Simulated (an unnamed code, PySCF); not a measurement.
Compounds of Si with 4 ligands, in which OH is traded for H. Quantity: O-Si bond dissociation enthalpy, 298 K, in kcal/mol. Each molecule is optimised on its own at B3LYP-D3(BJ)/def2-TZVP (unnamed code), one conformer each, not searched for the lowest. Frequencies are from the unnamed code or PySCF. Correlated levels leave the core frozen unless marked. UHF or UKS for open shells. No spin-orbit coupling. No relativistic terms. CBS marks a two-point X^-3 extrapolation of the correlation energy; Hartree-Fock from the larger set. The bracket is a focal-point correction in the basis named. Rows marked 298 K are enthalpies with B3LYP-D3(BJ) harmonic zero-point and thermal terms. The first level has limits of its own.

```json
[
 {"n(H)": "0", "species (SMILES)": "O[Si](O)(O)O, to [OH] (HO) + O[Si](O)O", "RI-MP2/CBS(aug-cc-pV(T+d)Z,aug-cc-pV(Q+d)Z)+[CCSD(T)-MP2]/aug-cc-pV(T+d)Z (unnamed code)": "138.3", "PBE/def2-TZVPD (unnamed code)": "128.1", "wB97X-V/def2-TZVPD (unnamed code)": "134.4"},
 {"n(H)": "1", "species (SMILES)": "O[SiH](O)O, to O[SiH]O + [OH] (HO)", "RI-MP2/CBS(aug-cc-pV(T+d)Z,aug-cc-pV(Q+d)Z)+[CCSD(T)-MP2]/aug-cc-pV(T+d)Z (unnamed code)": "?", "PBE/def2-TZVPD (unnamed code)": "?", "wB97X-V/def2-TZVPD (unnamed code)": "?"},
 {"n(H)": "2", "species (SMILES)": "O[SiH2]O, to O[SiH2] + [OH] (HO)", "RI-MP2/CBS(aug-cc-pV(T+d)Z,aug-cc-pV(Q+d)Z)+[CCSD(T)-MP2]/aug-cc-pV(T+d)Z (unnamed code)": "132.3", "PBE/def2-TZVPD (unnamed code)": "124.7", "wB97X-V/def2-TZVPD (unnamed code)": "128.8"},
 {"n(H)": "3", "species (SMILES)": "O[SiH3], to [SiH3] (SiH3) + [OH] (HO)", "RI-MP2/CBS(aug-cc-pV(T+d)Z,aug-cc-pV(Q+d)Z)+[CCSD(T)-MP2]/aug-cc-pV(T+d)Z (unnamed code)": "124.3", "PBE/def2-TZVPD (unnamed code)": "118.4", "wB97X-V/def2-TZVPD (unnamed code)": "122.0"}
]
```

Q: Fit a straight line through the known rows at each level by least squares, predict the withheld row (n(H) = 1), and compare with the run.

A: 
- The known rows have mean n(H) = 1.66667 and Σ(n(H) - mean)² = 4.6667.
- RI-MP2/CBS(aug-cc-pV(T+d)Z,aug-cc-pV(Q+d)Z)+[CCSD(T)-MP2]/aug-cc-pV(T+d)Z: mean 131.633, Σ(n(H) - mean)(y - mean) = -20.667, slope -4.429 kcal/mol a step; the line gives 131.633 + (-4.429)×(1 - 1.66667) = 134.6; the run gives 138.7, +4.1 from the line, whose largest residual on the known rows is 2.1.
- PBE/def2-TZVPD: mean 123.733, Σ(n(H) - mean)(y - mean) = -14.067, slope -3.014 kcal/mol a step; the line gives 123.733 + (-3.014)×(1 - 1.66667) = 125.7; the run gives 129.7, +4.0 from the line, whose largest residual on the known rows is 2.0.
- wB97X-V/def2-TZVPD: mean 128.400, Σ(n(H) - mean)(y - mean) = -18.400, slope -3.943 kcal/mol a step; the line gives 128.400 + (-3.943)×(1 - 1.66667) = 131.0; the run gives 134.8, +3.8 from the line, whose largest residual on the known rows is 1.7.
- PBE minus the first level along the series: -10.2, -9.0, -7.6, -5.9 kcal/mol.
